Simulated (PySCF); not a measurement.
This PySCF input asks for the NMR shieldings of `InChI=1S/C4H14AsPSi/c1-5(2)6-7(3)4/h6-7H,1-4H3`; the geometry comes from GFN2-xTB.

```python
import basis_set_exchange as bse
import numpy as np
from pyscf import gto, dft
from pyscf.prop import nmr

atoms = """
C    -1.212121    1.712000   -1.006060
Si   -1.828374    0.030422   -0.347007
C    -3.251797    0.282568    0.891723
P    -0.162262   -1.016043    0.770663
As    1.531133   -0.646432   -0.751406
C     2.351975    0.877733    0.200740
C     2.742862   -2.019411   -0.011382
H    -0.390220    1.565638   -1.705920
H    -0.852945    2.341892   -0.196447
H    -2.000656    2.251681   -1.520616
H    -2.315880   -0.758383   -1.501247
H    -4.068748    0.834947    0.439889
H    -3.644319   -0.670005    1.232881
H    -2.919906    0.832449    1.767482
H    -0.472169   -2.259171    0.225609
H     3.367665    1.029090   -0.166311
H     2.390810    0.687227    1.272486
H     1.791126    1.795389    0.029184
H     3.742866   -1.893881   -0.427297
H     2.801048   -1.943147    1.073634
H     2.390991   -3.017620   -0.271069
"""
names = dict.fromkeys(["C", "Si", "P", "As", "H"], "pcSseg-1")
basis = {el: gto.basis.parse(bse.get_basis(n, elements=[el], fmt="nwchem")) for el, n in names.items()}
mol = gto.M(atom=atoms, basis=basis, charge=0, verbose=0)
mf = dft.RKS(mol, xc="PBE0")
mf.grids.level = 2
mf.grids.alignment = dft.numint.BLKSIZE   # the property module wants whole blocks of grid points
mf.conv_tol = 1e-9
mf.kernel()

calc = nmr.RKS(mf)   # GIAO
C = mf.mo_coeff
Co = C[:, mf.mo_occ > 0]
resp = mf.gen_response(singlet=True, hermi=2)
def vind(x):   # induced exchange potential for any number of trial vectors
    d = np.einsum("pi,xij,qj->xpq", C, 2 * x.reshape(-1, C.shape[1], Co.shape[1]), Co, optimize=True)
    return np.einsum("xpq,pi,qj->xij", resp(d - d.transpose(0, 2, 1)), C, Co, optimize=True).ravel()
mo1, _ = nmr.rhf.solve_mo1(calc, with_cphf=vind)
sigma = calc.kernel(mo1)
for i, s in enumerate(sigma):   # ppm
    w = np.linalg.eigvalsh((s + s.T) / 2)
    print("%2d %-2s iso %8.1f  s11 %8.1f  s22 %8.1f  s33 %8.1f" % (i, mol.atom_pure_symbol(i), w.mean(), *w))
```

**Question.** Give the expected output.

**Answer.** 
```
 0 C  iso    189.9  s11    187.5  s22    189.9  s33    192.3
 1 Si iso    368.3  s11    332.5  s22    376.1  s33    396.2
 2 C  iso    186.3  s11    181.0  s22    183.1  s33    194.6
 3 P  iso    544.1  s11    469.5  s22    522.9  s33    640.0
 4 As iso   1482.6  s11   1409.4  s22   1499.7  s33   1538.5
 5 C  iso    169.9  s11    159.2  s22    161.3  s33    189.3
 6 C  iso    169.2  s11    157.2  s22    161.0  s33    189.5
 7 H  iso     31.2  s11     24.9  s22     31.7  s33     36.9
 8 H  iso     31.8  s11     27.7  s22     30.4  s33     37.3
 9 H  iso     31.4  s11     26.3  s22     28.0  s33     40.0
10 H  iso     26.8  s11     23.3  s22     25.1  s33     31.9
11 H  iso     31.5  s11     26.3  s22     28.5  s33     39.6
12 H  iso     31.4  s11     26.5  s22     29.2  s33     38.6
13 H  iso     31.5  s11     27.0  s22     30.0  s33     37.4
14 H  iso     30.1  s11     23.8  s22     28.4  s33     38.2
15 H  iso     30.6  s11     25.2  s22     26.9  s33     39.7
16 H  iso     30.6  s11     26.1  s22     28.4  s33     37.4
17 H  iso     30.7  s11     24.5  s22     29.7  s33     37.9
18 H  iso     30.6  s11     25.0  s22     26.8  s33     39.8
19 H  iso     30.5  s11     25.7  s22     28.6  s33     37.3
20 H  iso     30.7  s11     25.2  s22     27.7  s33     39.2
```

These numbers come from an equivalent density-fitted implementation of the same equations, which agrees with the script to about 0.01 ppm for H and up to a few tenths of a ppm for heavy atoms, so last digits may differ.

Relativistic effects, spin–orbit coupling among them, are left out; they matter for As and for the light atoms bonded to it.

Size and cost of the density-fitted run: 227 basis functions, roughly 2.3 core-minutes.
